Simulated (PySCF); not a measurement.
A series of related molecules.

All values: CAM-B3LYP/def2-SVPD (PySCF) at PBE0-D3(BJ)/def2-SVP geometries, gas phase, one conformer each. Core orbitals are frozen in the response; Δα² is half the sum of the squared differences of the principal polarisabilities.

(1) Rank by HOMO–LUMO gap, highest first.
A. `CN(C)[SiH2]N(C)CB(Cl)Cl`
B. `[SiH2](N(C)CB(F)F)N(C)C`
C. `CCN(C)[SiH2]N(C)C`
D. `CN(C)[SiH2]N(C)CB(O)O`
E. `BCN(C)[SiH2]N(C)C`

(2) Rank by dipole moment, highest first.
A. `[CH3:1][N:2]([CH3:3])[SiH2:4][N:5]([CH3:6])[CH2:7][B:8]([F:9])[F:10]` with C1–N2–Si4–N5 51°, N2–Si4–N5–C6 53°, Si4–N5–C7–B8 -98°, N5–C7–B8–F9 17°
B. `[H]/[N:9]=[CH:8]/[CH2:7][N:5]([SiH2:4][N:2]([CH3:1])[CH3:3])[CH3:6]` with C1–N2–Si4–N5 52°, N2–Si4–N5–C6 -139°, Si4–N5–C7–C8 103°, N5–C7–C8–N9 132°
C. `[CH3:1][N:2]([CH3:3])[SiH2:4][N:5]([CH3:6])[CH2:7][B:8]([OH:9])[OH:10]` with C1–N2–Si4–N5 73°, N2–Si4–N5–C6 -88°, Si4–N5–C7–B8 -84°, N5–C7–B8–O9 -143°, C7–B8–O9–H 4°
D. `[CH3:1][N:2]([CH3:3])[SiH2:4][N:5]([CH3:6])[CH2:7][CH2:8][NH2:9]` with C1–N2–Si4–N5 -140°, N2–Si4–N5–C6 57°, Si4–N5–C7–C8 93°, N5–C7–C8–N9 56°, C7–C8–N9–H -58° and 60°
E. `[BH2:1][CH2:2][N:3]([CH3:4])[SiH2:5][N:6]([CH3:7])[CH3:8]` with H–B1–C2–N3 6° and -176°, B1–C2–N3–C4 68°, C2–N3–Si5–N6 -142°, N3–Si5–N6–C7 -141°
F. `[CH3:1][CH2:2][N:3]([CH3:4])[SiH2:5][N:6]([CH3:7])[CH3:8]` with C1–C2–N3–C4 -71°, C2–N3–Si5–N6 51°, N3–Si5–N6–C7 51°

(3) Rank by mean static polarisability, highest first.
A. `CN(C)[SiH2]N(C)CB(O)O`
B. `C=CCN(C)[SiH2]N(C)C`
C. `BCN(C)[SiH2]N(C)C`
D. `[SiH2](N(C)C)N(C)CB(Cl)Cl`
E. `N(C)([SiH2]N(C)CCN)C`
F. `CN(C)[SiH2]N(C)CB(F)F`

Results:

(1) C (8.79 eV), B (8.61 eV), D (8.43 eV), A (7.90 eV), E (7.24 eV).

(2) C (2.70 D), A (2.10 D), B (1.50 D), D (1.33 D), E (1.07 D), F (0.80 D).

(3) D (19.69 Å³), B (17.52 Å³), E (16.88 Å³), A (16.57 Å³), C (15.97 Å³), F (15.58 Å³).

All values together:

```csv
SMILES,formula,μ (D),HOMO (eV),LUMO (eV),α (Å³),Δα (Å³),electrons,α per electron (Å³),ΔSCF removal energy (eV)
BCN(C)[SiH2]N(C)C,C4H15BN2Si,1.07,-7.50,-0.26,15.97,4.22,72,0.222,8.03
CN(C)[SiH2]N(C)CCC#N,C6H15N3Si,4.07,-7.95,0.88,17.65,3.47,86,0.205,8.51
CN(C)[SiH2]N(C)CCN,C5H17N3Si,1.33,-7.50,1.16,16.88,3.17,82,0.206,8.04
C=CCN(C)[SiH2]N(C)C,C6H16N2Si,0.57,-7.62,1.23,17.52,5.17,80,0.219,8.14
CCN(C)[SiH2]N(C)C,C5H16N2Si,0.80,-7.56,1.22,15.70,2.67,74,0.212,8.11
CN(C)[SiH2]N(C)CB(Cl)Cl,C4H13BCl2N2Si,2.69,-7.78,0.12,19.69,5.60,104,0.189,8.22
CN(C)[SiH2]N(C)CB(O)O,C4H15BN2O2Si,2.70,-7.69,0.75,16.57,3.22,88,0.188,8.21
[H]/N=C/CN(C)[SiH2]N(C)C,C5H15N3Si,1.50,-7.75,0.93,16.69,4.08,80,0.209,8.30
CN(C)[SiH2]N(C)CB(F)F,C4H13BF2N2Si,2.10,-7.73,0.87,15.58,3.84,88,0.177,8.30
```

Conformers: `[BH2:1][CH2:2][N:3]([CH3:4])[SiH2:5][N:6]([CH3:7])[CH3:8]` with H–B1–C2–N3 6° and -176°, B1–C2–N3–C4 68°, C2–N3–Si5–N6 -142°, N3–Si5–N6–C7 -141°; `[CH3:1][N:2]([CH3:3])[SiH2:4][N:5]([CH3:6])[CH2:7][CH2:8][C:9]#[N:10]` with C1–N2–Si4–N5 -139°, N2–Si4–N5–C6 -139°, Si4–N5–C7–C8 98°, N5–C7–C8–C9 179°; `[CH3:1][N:2]([CH3:3])[SiH2:4][N:5]([CH3:6])[CH2:7][CH2:8][NH2:9]` with C1–N2–Si4–N5 -140°, N2–Si4–N5–C6 57°, Si4–N5–C7–C8 93°, N5–C7–C8–N9 56°, C7–C8–N9–H -58° and 60°; `[CH2:1]=[CH:2][CH2:3][N:4]([CH3:5])[SiH2:6][N:7]([CH3:8])[CH3:9]` with C1–C2–C3–N4 122°, C2–C3–N4–C5 -67°, C3–N4–Si6–N7 -53°, N4–Si6–N7–C8 138°; `[CH3:1][CH2:2][N:3]([CH3:4])[SiH2:5][N:6]([CH3:7])[CH3:8]` with C1–C2–N3–C4 -71°, C2–N3–Si5–N6 51°, N3–Si5–N6–C7 51°; `[CH3:1][N:2]([CH3:3])[SiH2:4][N:5]([CH3:6])[CH2:7][B:8]([Cl:9])[Cl:10]` with C1–N2–Si4–N5 55°, N2–Si4–N5–C6 41°, Si4–N5–C7–B8 -87°, N5–C7–B8–Cl9 -87°; `[CH3:1][N:2]([CH3:3])[SiH2:4][N:5]([CH3:6])[CH2:7][B:8]([OH:9])[OH:10]` with C1–N2–Si4–N5 73°, N2–Si4–N5–C6 -88°, Si4–N5–C7–B8 -84°, N5–C7–B8–O9 -143°, C7–B8–O9–H 4°; `[H]/[N:9]=[CH:8]/[CH2:7][N:5]([SiH2:4][N:2]([CH3:1])[CH3:3])[CH3:6]` with C1–N2–Si4–N5 52°, N2–Si4–N5–C6 -139°, Si4–N5–C7–C8 103°, N5–C7–C8–N9 132°; `[CH3:1][N:2]([CH3:3])[SiH2:4][N:5]([CH3:6])[CH2:7][B:8]([F:9])[F:10]` with C1–N2–Si4–N5 51°, N2–Si4–N5–C6 53°, Si4–N5–C7–B8 -98°, N5–C7–B8–F9 17°.

Task: How closely does the mean polarisability follow the number of electrons in this set?

Result: The correlation coefficient is 0.75; α per electron runs from 0.177 to 0.222 Å³.

Time and hardware: 9 timed runs behind this (TDDFT CAM-B3LYP/def2-SVPD; inputs of 23 to 26 atoms) took 6.6 to 26 min of wall time each (median 9.7 min), on one thread of various Arm Neoverse processors. The hosts were shared, so the times are rough.
